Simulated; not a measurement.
Results of a calculation; reference values are marked as such.
Correlation energies from several functionals, in hartree. Species: K4+ [Ne] 3s2 3p3; O+ [He] 2s2 2p3; Lr3+ [Rn] 5f14. Level of theory: non-relativistic Kohn-Sham, LDA (Slater exchange, Perdew-Wang correlation), spin-polarised, spherical densities, point nucleus (a radial shooting solver on a logarithmic mesh with Libxc functionals). Every spin shell is full or empty, so the densities are truly spherical. Functionals are evaluated on that one density, not self-consistently.

functional       K4+        O+     Lr3+
PW92         -1.2614  -0.45861  -10.979
VWN5         -1.2680  -0.46126  -11.022
PZ           -1.2545  -0.45156  -10.993
Wigner      -0.71622  -0.27347  -5.4643
Chachiyo     -1.2368  -0.44359  -10.871
PBE         -0.57239  -0.18731  -6.6186
PBEsol      -0.67445  -0.22593  -7.3613
LYP         -0.63306  -0.20710  -5.6299
P86         -0.65841  -0.20511  -7.3990
PW91        -0.63746  -0.20842  -7.0790
AM05         -1.1447  -0.40938  -10.407
OP (B88)    -0.60554  -0.20856  -5.5639
TPSS        -0.57878  -0.19255  -6.6150
SCAN        -0.57427  -0.18918  -6.6791
r2SCAN      -0.58006  -0.19039  -6.6802

Cost: 3 timed runs behind this took 0.08 to 0.32 s of wall time each, on one thread (processor not recorded).
